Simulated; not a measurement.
A set of 12 reactions (group exchange), with CCSD(T)/CBS values in kJ/mol:

| reaction | ΔE |
| --- | --- |
| `O=C[SiH2]BO` + `F[SiH3]` → `O=C[SiH2][SiH2]F` + `BO` | 5.6 |
| `[CH3][Sb]([NH2])[OH]` + `[GaH3]` → `[CH3][Sb]([OH])[GaH2]` + NH₃ | -40.6 |
| `[F][AlH][O][SiH3]` + `B/C(C)=C/F` → `[BH2][AlH][O][SiH3]` + `C/C(F)=C\F` | 351.8 |
| `C[SiH]([SiH3])I` + CH₄ → `C[SiH](C)I` + SiH₄ | 2.4 |
| `C[CH]([SiH3])[GeH3]` + `C=CNC` → `C=C[NH][GeH3]` + `CC(C)[SiH3]` | -39.6 |
| `CO[CH2][AlH][OH]` + SiH₄ → `CO[CH2][AlH][SiH3]` + H₂O | 135.8 |
| `FC([SiH3])[TeH]` + `[SiH3]CC=S` → `[SiH3][SiH2]CC=S` + `FC[TeH]` | -16.7 |
| `[SiH3]O[Si]S` + `N[SiH]1C[SiH2]1` → `N[Si@@H]1C[Si@H]1[SiH3]` + `O[Si]S` | 85.3 |
| `BC(=N)F` + CH₃SH → `BC(=N)CS` + H–F | -29.7 |
| `OB([SiH3])Cl` + `CF` → `OB(Cl)CF` + SiH₄ | -1.6 |
| `N[SiH2]OC=O` + CH₃OH → `O=CO[SiH2]CO` + NH₃ | 75.5 |
| `[OH][SnH]([F])[F]` + BH₃ → `[BH2][SnH]([OH])[F]` + H–F | 58.0 |

Calculated with an electronic-structure code (gas phase, PBE0-D4/def2-TZVP geometries, no zero-point term in ΔE). CCSD(T)/CBS adds triple-zeta CCSD(T) − MP2 to the extrapolated MP2 energy (def2 sets, frozen cores). This one scheme is used for every species. Double bonds are as drawn, so ΔE can hold a change between cis and trans. Functionals use def2-TZVPP. B3LYP here is the variant with VWN-RPA as its local correlation; programs differ in this. def2 core potentials past Kr. For Ga, Ge, I, Sb, Sn, Te outer-core shells are correlated without core-valence functions, which leaves a few kJ/mol of doubt a bond. Scalar relativity is left out up to krypton. Each species was taken in one conformer, which may not be the lowest. Close contacts that the SMILES don't draw, and that count in the energies: S···B 2.14 Å in `BC(=N)CS`.

Give the mean, mean absolute and largest difference (level minus CCSD(T)/CBS, kJ/mol) for: PBE-D4, r2SCAN-D4, PBE0-D4, ωB97M-V, B2PLYP, r2SCAN, B3LYP, HF/def2-TZVPP, CCSD/def2-TZVPP, CCSD(T)/def2-TZVPP, HF/def2-QZVPP, SCS-MP2/def2-QZVPP, MP2/CBS(def2), CCSD/CBS(def2). (Estimate.)

The calculation gave: 
```json
{"level": "PBE-D4", "mean": "-6.9", "mean absolute": "10.5", "largest": "-26.6"}
{"level": "r2SCAN-D4", "mean": "0.1", "mean absolute": "3.9", "largest": "9.5"}
{"level": "PBE0-D4", "mean": "-6.1", "mean absolute": "8.2", "largest": "-18.0"}
{"level": "ωB97M-V", "mean": "1.2", "mean absolute": "5.0", "largest": "13.0"}
{"level": "B2PLYP", "mean": "4.0", "mean absolute": "5.4", "largest": "21.7"}
{"level": "r2SCAN", "mean": "0.6", "mean absolute": "4.2", "largest": "11.9"}
{"level": "B3LYP", "mean": "3.5", "mean absolute": "6.8", "largest": "34.7"}
{"level": "HF/def2-TZVPP", "mean": "9.8", "mean absolute": "18.0", "largest": "70.1"}
{"level": "CCSD/def2-TZVPP", "mean": "0.6", "mean absolute": "4.1", "largest": "13.9"}
{"level": "CCSD(T)/def2-TZVPP", "mean": "-0.3", "mean absolute": "2.2", "largest": "4.9"}
{"level": "HF/def2-QZVPP", "mean": "11.0", "mean absolute": "18.9", "largest": "70.5"}
{"level": "SCS-MP2/def2-QZVPP", "mean": "4.5", "mean absolute": "7.0", "largest": "14.0"}
{"level": "MP2/CBS(def2)", "mean": "2.2", "mean absolute": "5.8", "largest": "23.6"}
{"level": "CCSD/CBS(def2)", "mean": "0.9", "mean absolute": "2.3", "largest": "9.0"}
```

The largest T1 diagnostic in the set is 0.017, for `O=C[SiH2]BO` (customary mark 0.02).

CCSD(T)/CBS is a level of theory with its own doubt, and the functionals carry their triple-zeta basis error, so these figures describe this set and don't rank the functionals.

Wall-clock times of runs on species here (2 to 14 atoms): PBE-D4/def2-TZVPP single point (44 runs), 0.2 to 4.5 s each on 2 to 4 threads, plus one NVIDIA H100 GPU for one of the runs; r2SCAN-D4/def2-TZVPP single point (44 runs), 0.45 to 9 s each on 2 to 4 threads, plus one NVIDIA H100 GPU for one of the runs; wB97M-V/def2-TZVPP single point (44 runs), 0.55 to 22 s each on 2 to 4 threads, plus one NVIDIA H100 GPU for one of the runs; CCSD(T)/def2-QZVPP single point (15 runs), 0.75 s to 9 min each on 2 to 4 threads, plus one NVIDIA H100 GPU for 2 of the runs; PBE0-D4/def2-TZVP relaxation (44 runs), 0.76 s to 2.6 min each on 2 to 4 threads, plus one NVIDIA H100 GPU for one of the runs; PBE0-D4/def2-TZVP vibrational analysis (35 runs), 0.8 s to 4.4 min each on 2 to 4 threads. They ran on various AMD EPYC, Arm Neoverse and Intel Xeon processors (where recorded). Some hosts and some GPUs were shared, and the program was a development build.
